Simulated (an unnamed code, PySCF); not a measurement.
H3BClN (SMILES NBCl), singlet, at a GFN2-xTB geometry, with bond 5-4 at 1.4 times its length. Base run: CASSCF(2,2)/6-31G in PySCF.

Input for PySCF:
```python
from pyscf import gto, scf, mcscf
import numpy

mol = gto.Mole()
mol.atom = '''
    B    -0.742075   -0.145454    0.168473
    H    -1.484232   -0.773562    0.818494
    Cl    0.957186   -0.371893    0.340916
    N    -1.191549    0.786020   -0.746715
    H    -2.552450    1.060182   -0.977420
    H    -0.573090    1.339033   -1.317921
'''
mol.basis = '6-31g'
mol.charge = 0
mol.spin = 0
mol.verbose = 4
mol.build()

mf = scf.RHF(mol)
mf.kernel()
mc = mcscf.CASSCF(mf, 2, 2)
mc.fix_spin_(ss=0.0)
mc.kernel()
occ = numpy.linalg.eigvalsh(mc.fcisolver.make_rdm1(mc.ci, mc.ncas, mc.nelecas))[::-1]
ss = mc.fcisolver.spin_square(mc.ci, mc.ncas, mc.nelecas)[0]
print('natural occupations', occ.round(4), ' <S^2>', round(ss, 4))
```

Programs used: unnamed code, PySCF; a row that names a program was run with it.

Variants of this job, named by their change:

```tsv
change	ΔE vs base (mEh)	natural occupations	<S^2> of the state
base	0.000	1.98 0.02	0.00
state_average = 2 states	26.266	-	-
active space = 8 electrons, 7 orbitals	-75.952	2.00 1.98 1.97 1.94 0.06 0.03 0.02	0.00
code = unnamed; correction = SC-NEVPT2, all electrons	-212.2	-	-
active space = 6 electrons, 6 orbitals	?	?	0.00
active space = 6 electrons, 7 orbitals	?	?	0.00
start = MP2 natural orbitals	?	?	0.00
active space = 8 electrons, 6 orbitals	-43.944	2.00 2.00 1.97 1.94 0.06 0.03	0.00
conv_tol = 1e-5	13.771	2.00 0.00	0.00
correction = SC-NEVPT2	-207.4	1.98 0.02	0.00
solver = newton	13.761	2.00 0.00	0.00
```

Some entries are withheld; supply them.


- active space = 6 electrons, 6 orbitals, ΔE vs base (mEh): -74.279
- active space = 6 electrons, 6 orbitals, natural occupations: 1.98 1.97 1.94 0.06 0.03 0.02
- active space = 6 electrons, 7 orbitals, ΔE vs base (mEh): -80.154
- active space = 6 electrons, 7 orbitals, natural occupations: 1.98 1.97 1.93 0.06 0.03 0.02 0.00
- start = MP2 natural orbitals, ΔE vs base (mEh): -18.310
- start = MP2 natural orbitals, natural occupations: 1.93 0.07

Active orbitals are taken around the Fermi level unless the row says otherwise; CASSCF can end in different local minima, and two programs can end on different orbitals. State-averaged rows give the lowest state.
